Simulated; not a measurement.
Consider the ligand exchange at the Si–N bond: `CN([SiH3])[SiH2]O` + `N[SiH2][AlH2]` → `O[SiH2]N[SiH2][AlH2]` + `CN[SiH3]`.

Gas-phase electronic energies from the program, PBE0-D4/def2-TZVP geometries. CBS: MP2 limit from def2 TZ/QZ plus the TZ coupled-cluster correction, frozen cores. Each species was taken in one conformer, which may not be the lowest.

| species | CCSD(T)/CBS(def2) energy (Eh) |
| --- | --- |
| `CN([SiH3])[SiH2]O` | -751.58704 |
| `N[SiH2][AlH2]` | -589.40062 |
| `O[SiH2]N[SiH2][AlH2]` | -954.93876 |
| `CN[SiH3]` | -386.04948 |

(1) Work out ΔE.

Largest T1 diagnostic among the species: 0.012.

Answers

(1) ΔE = (-954.93876) + (-386.04948) − (-751.58704) − (-589.40062) = -0.00058 Eh = -1.5 kJ/mol.

In def2-TZVPP, CCSD(T) changes the Hartree–Fock value by +9.2 kJ/mol (the triples alone add +1.5 kJ/mol) and MP2 changes it by +10.4 kJ/mol. The D4 term adds +3.8 kJ/mol with B3LYP and +2.1 kJ/mol with PBE0; it sums over pairs of atoms, weighted by their polarisabilities, and B3LYP, whose exchange is more repulsive, gets the larger term.

B3LYP here is the variant with VWN-RPA as its local correlation; programs differ in this.

Wall-clock times of runs on species here: PBE0-D4/def2-TZVP vibrational analysis (2 runs), 69 s to 2.8 min each. They ran on 2 threads of AMD EPYC 7B13 (where recorded). Some shared hosts; development build.
